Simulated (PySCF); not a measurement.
This PySCF input asks for the NMR shieldings of `C=C[C@@H](C[CH2][GeH3])B(F)F`, C₅H₁₁BF₂Ge; the geometry comes from GFN2-xTB.

```python
import basis_set_exchange as bse
import numpy as np
from pyscf import gto, dft
from pyscf.prop import nmr

atoms = """
C    -3.245187    0.231782   -0.226080
C    -2.136075   -0.317540    0.231947
C    -0.742136    0.109564   -0.161514
C     0.118569    0.310048    1.096548
C     1.472095    0.933210    0.779965
Ge    2.689109   -0.136566   -0.355549
B    -0.173645   -1.026238   -1.108243
F     0.473233   -2.079218   -0.636835
F    -0.383800   -1.063226   -2.406164
H    -4.216783   -0.106755    0.089777
H    -3.228652    1.043578   -0.934170
H    -2.177301   -1.135222    0.939329
H    -0.817198    1.058604   -0.702706
H    -0.422525    0.959269    1.791633
H     0.266096   -0.655605    1.586325
H     1.323210    1.902441    0.296832
H     1.994453    1.131829    1.719603
H     2.978798   -1.490071    0.196006
H     2.228139   -0.263248   -1.774113
H     3.994451    0.604043   -0.425630
"""
names = dict.fromkeys(["C", "Ge", "B", "F", "H"], "pcSseg-1")
basis = {el: gto.basis.parse(bse.get_basis(n, elements=[el], fmt="nwchem")) for el, n in names.items()}
mol = gto.M(atom=atoms, basis=basis, charge=0, verbose=0)
mf = dft.RKS(mol, xc="PBE0")
mf.grids.level = 2
mf.grids.alignment = dft.numint.BLKSIZE   # the property module wants whole blocks of grid points
mf.conv_tol = 1e-9
mf.kernel()

calc = nmr.RKS(mf)   # GIAO
C = mf.mo_coeff
Co = C[:, mf.mo_occ > 0]
resp = mf.gen_response(singlet=True, hermi=2)
def vind(x):   # induced exchange potential for any number of trial vectors
    d = np.einsum("pi,xij,qj->xpq", C, 2 * x.reshape(-1, C.shape[1], Co.shape[1]), Co, optimize=True)
    return np.einsum("xpq,pi,qj->xij", resp(d - d.transpose(0, 2, 1)), C, Co, optimize=True).ravel()
mo1, _ = nmr.rhf.solve_mo1(calc, with_cphf=vind)
sigma = calc.kernel(mo1)
for i, s in enumerate(sigma):   # ppm
    print("%2d %-2s %9.2f" % (i, mol.atom_pure_symbol(i), np.trace(s) / 3))
```

Question: What are the results?

Answer: 
```
 0 C      62.85
 1 C      42.57
 2 C     144.40
 3 C     154.23
 4 C     171.91
 5 Ge   1570.53
 6 B      73.03
 7 F     239.40
 8 F     242.32
 9 H      26.32
10 H      26.12
11 H      25.89
12 H      29.82
13 H      29.86
14 H      29.81
15 H      30.72
16 H      30.25
17 H      28.21
18 H      28.18
19 H      28.29
```

These numbers come from an equivalent density-fitted implementation of the same equations, which agrees with the script to about 0.01 ppm for H and up to a few tenths of a ppm for heavy atoms, so last digits may differ.

Relativistic effects, spin–orbit coupling among them, are left out; they matter for Ge and for the light atoms bonded to it.

Size and cost of the density-fitted run: 232 basis functions, 100 s wall time on 1 thread of an Arm Neoverse N1, shared host; peak memory 0.98 GiB.
